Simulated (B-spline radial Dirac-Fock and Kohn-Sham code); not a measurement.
**Magnetic form factor of the 4f shell of Rn³⁷⁺**

System: Rn³⁷⁺ in the configuration [Kr] 4d10 4f3.

The computed values come from a radial finite-basis atomic code: relativistic Hartree-Fock (Dirac-Fock) wave functions, averaged over the configuration. ⟨j_K⟩ is the integral of the 4f radial density with the spherical Bessel function j_K(4πsr), s = sin θ/λ.

Hund's rules give S = 3/2, L = 6, J = 9/2 for 4f3, so g = 0.727, and the dipole approximation is F = ⟨j0⟩ + C₂⟨j2⟩ with C₂ = (2 − g)/g = 1.750.

```tsv
s (Å⁻¹)	⟨j0⟩	⟨j2⟩	⟨j4⟩	⟨j6⟩	F (dipole)
0	1.0000	0.0000	0.0000	0.0000	1.0000
0.08	0.9938	0.0025	0.0000	0.0000	0.9981
0.1	0.9904	0.0039	0.0000	0.0000	0.9971
0.13	0.9838	0.0065	0.0000	0.0000	0.9951
0.16	0.9755	0.0098	0.0000	0.0000	0.9926
0.19	0.9656	0.0137	0.0001	0.0000	0.9895
0.24	0.9457	0.0215	0.0002	0.0000	0.9833
0.3	0.9163	0.0329	0.0004	0.0000	0.9739
0.37	0.8754	0.0485	0.0010	0.0000	0.9603
0.46	0.8138	0.0714	0.0022	0.0000	0.9387
0.57	0.7281	0.1018	0.0050	0.0002	0.9063
0.71	0.6095	0.1409	0.0107	0.0005	0.8560
0.88	0.4635	0.1827	0.0216	0.0016	0.7832
1.1	0.2919	0.2190	0.0413	0.0047	0.6751
1.36	0.1355	0.2306	0.0685	0.0119	0.5391
```

Radial moments of the shell: ⟨r²⟩ = 0.1315, ⟨r⁴⟩ = 0.02765, ⟨r⁶⟩ = 0.008537 in powers of bohr.
